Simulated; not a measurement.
Reactions of C₂H₈Se₂Si, SMILES `C[SiH2][Se][Se]C`.

Isolated molecules relaxed with PBE0-D4/def2-TZVP; ΔE leaves out vibrations. CCSD(T)/CBS adds triple-zeta CCSD(T) − MP2 to the extrapolated MP2 energy (def2 sets, frozen cores). This one scheme is used for every species, atoms too. Functionals use def2-TZVPP. Open shells (•) are unrestricted, without spin–orbit coupling. Spin–orbit coupling would lower the free atoms: a little for C, Si; clearly for Se. Bonds to Se are less sure, by a few kJ/mol each and by 10 to 20 or more in all where they break to atoms, as the def2 sets lack core-valence functions. Scalar relativity is left out up to krypton. Each species was taken in one conformer, which may not be the lowest.

```json
{"reaction": "`C[SiH2][Se][Se]C` → 2 C• + 8 H• + 2 Se• + Si•", "MP2/CBS(def2) (kcal/mol)": "1052.6", "ωB97X-V (kcal/mol)": "1046.5", "r2SCAN-D4 (kcal/mol)": "1046.7", "CCSD(T)/CBS(def2) (kcal/mol)": "1046.6"}
{"reaction": "`C[SiH2][Se][Se]C` + H₂ → `C[Se][Se][SiH3]` + CH₄", "MP2/CBS(def2) (kcal/mol)": "-2.9", "ωB97X-V (kcal/mol)": "-5.2", "r2SCAN-D4 (kcal/mol)": "-4.3", "CCSD(T)/CBS(def2) (kcal/mol)": "-4.4"}
{"reaction": "`C[SiH2][Se][Se]C` + CH₄ → `C[SiH2][Se]C` + `C[SeH]`", "MP2/CBS(def2) (kcal/mol)": "19.9", "ωB97X-V (kcal/mol)": "17.4", "r2SCAN-D4 (kcal/mol)": "19.4", "CCSD(T)/CBS(def2) (kcal/mol)": "18.6"}
{"reaction": "`C[SiH2][Se][Se]C` + `BB` → `B[Se]C` + `B[Se][SiH2]C`", "MP2/CBS(def2) (kcal/mol)": "-43.8", "ωB97X-V (kcal/mol)": "-39.2", "r2SCAN-D4 (kcal/mol)": "-40.8", "CCSD(T)/CBS(def2) (kcal/mol)": "-42.4"}
{"reaction": "`C[SiH2][Se][Se]C` → `C[Si](C)([SeH])[SeH]`", "MP2/CBS(def2) (kcal/mol)": "-26.7", "ωB97X-V (kcal/mol)": "-25.0", "r2SCAN-D4 (kcal/mol)": "-25.7", "CCSD(T)/CBS(def2) (kcal/mol)": "-25.6"}
{"reaction": "`C[SiH2][Se][Se]C` + `B1[NH][AlH][SiH2]1` → `C[Se][Se][SiH3]` + `C[N]1B[SiH2][AlH]1`", "MP2/CBS(def2) (kcal/mol)": "20.0", "ωB97X-V (kcal/mol)": "18.5", "r2SCAN-D4 (kcal/mol)": "19.2", "CCSD(T)/CBS(def2) (kcal/mol)": "19.1"}
{"reaction": "`C[SiH2][Se][Se]C` → `C[Se][Se][SiH3]` + `[CH2]` (triplet)", "MP2/CBS(def2) (kcal/mol)": "119.7", "ωB97X-V (kcal/mol)": "117.8", "r2SCAN-D4 (kcal/mol)": "110.8", "CCSD(T)/CBS(def2) (kcal/mol)": "115.8"}
{"reaction": "`C[SiH2][Se][Se]C` + BH₃ → `B[Se][SiH2]C` + `C[SeH]`", "MP2/CBS(def2) (kcal/mol)": "-17.0", "ωB97X-V (kcal/mol)": "-17.5", "r2SCAN-D4 (kcal/mol)": "-18.8", "CCSD(T)/CBS(def2) (kcal/mol)": "-17.8"}
{"reaction": "`C[SiH2][Se][Se]C` + `CC` → `CC[Se][SiH2]C` + `C[SeH]`", "MP2/CBS(def2) (kcal/mol)": "16.3", "ωB97X-V (kcal/mol)": "15.2", "r2SCAN-D4 (kcal/mol)": "16.7", "CCSD(T)/CBS(def2) (kcal/mol)": "15.7"}
{"reaction": "`C[SiH2][Se][Se]C` + `C=O` → `C[SiH2][Se]C=O` + `C[SeH]`", "MP2/CBS(def2) (kcal/mol)": "6.1", "ωB97X-V (kcal/mol)": "4.7", "r2SCAN-D4 (kcal/mol)": "1.2", "CCSD(T)/CBS(def2) (kcal/mol)": "5.7"}
```

Largest T1 diagnostic: 0.015, for `C=O`.

Wall-clock times of runs on species here (2 to 15 atoms): PBE0-D4/def2-TZVPP single point (18 runs), 0.05 to 8.5 s each on 2 to 4 threads, plus one NVIDIA H100 GPU for 3 of the runs; wB97X-V/def2-TZVPP single point (18 runs), 0.15 to 13 s each on 2 to 4 threads, plus one NVIDIA H100 GPU for 3 of the runs; CCSD(T)/def2-TZVPP single point (18 runs), 0.1 s to 5.9 min each on 2 to 4 threads, plus one NVIDIA H100 GPU for 4 of the runs; PBE0-D4/def2-TZVP vibrational analysis (14 runs), 0.15 s to 3.3 min each on 2 to 4 threads, plus one NVIDIA H100 GPU for one of the runs. They ran on various AMD EPYC, Arm Neoverse and Intel Xeon processors (where recorded). Some hosts and some GPUs were shared with other jobs. The program was a development build.
